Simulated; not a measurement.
C18H24, a nanocrystal cut from hexagonal diamond was relaxed with r2SCAN-D4 (def2-SVP) in these states: charge +1 doublet, neutral singlet. The geometries follow in no particular order.

A:

| atom | x (Å) | y (Å) | z (Å) |
| --- | --- | --- | --- |
| C1 | 0.471 | 0.863 | -2.842 |
| C2 | 1.033 | 2.019 | -1.975 |
| C3 | -0.088 | -0.237 | -1.935 |
| C4 | 1.019 | -0.783 | -1.019 |
| C5 | 0.846 | 1.689 | -0.491 |
| C6 | 1.587 | 0.389 | -0.140 |
| C7 | 0.479 | -1.889 | -0.098 |
| C8 | 1.598 | -2.417 | 0.805 |
| C9 | 1.413 | 0.037 | 1.346 |
| C10 | 2.158 | -1.260 | 1.673 |
| C11 | -1.215 | 0.325 | -1.053 |
| C12 | -0.647 | 1.497 | -0.175 |
| C13 | -1.791 | -0.763 | -0.132 |
| C14 | -0.656 | -1.300 | 0.754 |
| C15 | -0.858 | 1.164 | 1.311 |
| C16 | -0.089 | -0.128 | 1.633 |
| C17 | -2.910 | -0.181 | 0.737 |
| C18 | -2.349 | 0.976 | 1.603 |
| H19 | 1.256 | 0.439 | -3.491 |
| H20 | -0.327 | 1.224 | -3.514 |
| H21 | 2.104 | 2.183 | -2.182 |
| H22 | 0.522 | 2.970 | -2.206 |
| H23 | -0.489 | -1.064 | -2.550 |
| H24 | 1.825 | -1.205 | -1.648 |
| H25 | 1.244 | 2.511 | 0.130 |
| H26 | 2.664 | 0.526 | -0.349 |
| H27 | 0.077 | -2.711 | -0.718 |
| H28 | 2.392 | -2.863 | 0.182 |
| H29 | 1.205 | -3.231 | 1.438 |
| H30 | 1.810 | 0.864 | 1.962 |
| H31 | 3.237 | -1.119 | 1.492 |
| H32 | 2.049 | -1.485 | 2.747 |
| H33 | -2.023 | 0.703 | -1.706 |
| H34 | -1.183 | 2.435 | -0.408 |
| H35 | -2.187 | -1.588 | -0.752 |
| H36 | -1.061 | -2.096 | 1.407 |
| H37 | -0.454 | 1.988 | 1.927 |
| H38 | -0.222 | -0.364 | 2.704 |
| H39 | -3.731 | 0.172 | 0.090 |
| H40 | -3.334 | -0.979 | 1.370 |
| H41 | -2.885 | 1.919 | 1.396 |
| H42 | -2.489 | 0.768 | 2.678 |

B:

Cartesian coordinates in Å:
```
C 2.495 -1.643 0.390
C 1.467 -2.624 -0.204
C 1.864 -0.263 0.577
C 1.391 0.256 -0.831
C 0.129 -1.919 -0.425
C 0.361 -0.727 -1.426
C 0.769 1.640 -0.670
C 0.308 2.135 -2.081
C -0.967 -0.016 -1.672
C -0.712 1.163 -2.670
C 0.616 -0.312 1.460
C -0.419 -1.299 0.863
C -0.024 1.063 1.657
C -0.463 1.558 0.229
C -1.759 -0.593 0.655
C -1.493 0.575 -0.366
C -1.270 1.002 2.542
C -2.298 0.021 1.948
H 3.389 -1.557 -0.248
H 2.859 -1.992 1.372
H 1.820 -3.054 -1.155
H 1.298 -3.482 0.470
H 2.597 0.445 0.997
H 2.295 0.309 -1.463
H -0.611 -2.614 -0.855
H 0.738 -1.175 -2.361
H 1.504 2.346 -0.251
H 1.206 2.220 -2.712
H -0.111 3.146 -1.958
H -1.703 -0.714 -2.102
H -0.362 0.725 -3.617
H -1.680 1.650 -2.863
H 0.946 -0.659 2.462
H -0.604 -2.137 1.567
H 0.714 1.768 2.073
H -0.907 2.558 0.367
H -2.493 -1.292 0.222
H -2.463 1.074 -0.531
H -0.958 0.690 3.554
H -1.692 2.012 2.655
H -2.519 -0.800 2.652
H -3.262 0.515 1.750
```

Task: Judge from the bond lengths which geometry belongs to which state (an estimate).

Result: A is the neutral singlet (C13–C14 1.537 Å, C5–C6 1.537 Å, C15–C16 1.537 Å); B is the charge +1 doublet (C13–C14 1.574 Å, C5–C6 1.574 Å, C15–C16 1.574 Å).

Run times: of two timed runs behind this (r2SCAN-D4/def2-SVP relaxation; inputs of 42 atoms), the shorter took 29 s of wall time and the longer 94 s, on one NVIDIA H100 GPU, with 2 threads of AMD EPYC 7R13. Launch command: `dft run in.yaml --threads 2 --pin off --events-out ev --progress --plain --max-ram 22528MiB --backend cuda --devices 0, --max-vram 18GiB`. The hosts and some GPUs were shared with other jobs. The program was a development build.
